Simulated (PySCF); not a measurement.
Species: `CO[Si]1(Cl)COCOC1`. The columns A, B, C and D hold Mulliken, IAO, Hirshfeld and ESP-fitted charges (e) of one PBE0/pcSseg-1 density (PySCF), in a shuffled order. Coordinates in Å (GFN2-xTB); the density's dipole moment is (1.03, -1.10, -0.19) D.

```csv
atom,x,y,z,A,B,C,D
C1,2.646,0.497,-1.241,-0.200,-0.005,-0.266,-0.028
O2,1.546,0.748,-0.399,-0.622,-0.621,-0.240,-0.220
Si3,0.590,-0.243,0.439,+1.223,+1.076,+0.544,+0.418
Cl4,1.683,-1.482,1.621,-0.325,-0.336,-0.210,-0.126
C5,-0.581,0.904,1.408,-0.360,-0.238,-0.334,-0.096
O6,-1.678,1.274,0.580,-0.386,-0.502,-0.274,-0.148
C7,-2.368,0.201,0.028,+0.129,+0.295,+0.127,+0.061
O8,-1.713,-0.450,-1.012,-0.390,-0.503,-0.311,-0.150
C9,-0.644,-1.293,-0.586,-0.370,-0.263,-0.163,-0.099
H10,3.196,1.432,-1.345,+0.160,+0.126,+0.135,+0.055
H11,2.303,0.164,-2.221,+0.141,+0.111,+0.146,+0.048
H12,3.296,-0.265,-0.808,+0.136,+0.105,+0.119,+0.039
H13,-0.122,1.846,1.708,+0.173,+0.149,+0.175,+0.053
H14,-0.967,0.411,2.313,+0.132,+0.132,+0.141,+0.032
H15,-3.275,0.625,-0.411,+0.169,+0.125,+0.107,+0.053
H16,-2.635,-0.528,0.821,+0.090,+0.069,+0.081,+0.028
H17,-0.225,-1.705,-1.506,+0.164,+0.144,+0.136,+0.048
H18,-1.061,-2.131,-0.008,+0.137,+0.136,+0.086,+0.034
```

**Question.** Which column most likely holds the ESP-fitted charges?

**Answer.** C. Σ q r misses the density's dipole by 0.09 D (C), 0.59 D (D), 1.33 D (A), 1.83 D (B). Charges fitted to the outside potential are the only set here that is tied to the molecule's multipoles.

**Question.** And the Hirshfeld charges?

**Answer.** D. The mean sizes are 0.096 e (D), 0.200 e (C), 0.274 e (B), 0.295 e (A), and Hirshfeld charges are commonly the smallest of these schemes.

As computed, A = IAO, B = Mulliken, C = ESP-fitted, D = Hirshfeld. Hydrogens on carbon: IAO +0.09 to +0.17, Mulliken +0.07 to +0.15, ESP-fitted +0.08 to +0.17, Hirshfeld +0.03 to +0.05 e.

The ESP scheme is a least-squares fit of atom-centred charges to the potential on four shells outside the van der Waals surface, with the total charge fixed. The Mulliken scheme counts on each atom the diagonal of the density matrix times the overlap matrix over that atom's basis functions.

Isolated species at its GFN2-xTB geometry (one conformer only).

The run behind these numbers computed NMR shieldings as well. Hardware: Intel Xeon 6975P-C, one thread (shared host). Cost: 38 s (grids of density and orbitals included), 0.96 GiB resident at most.
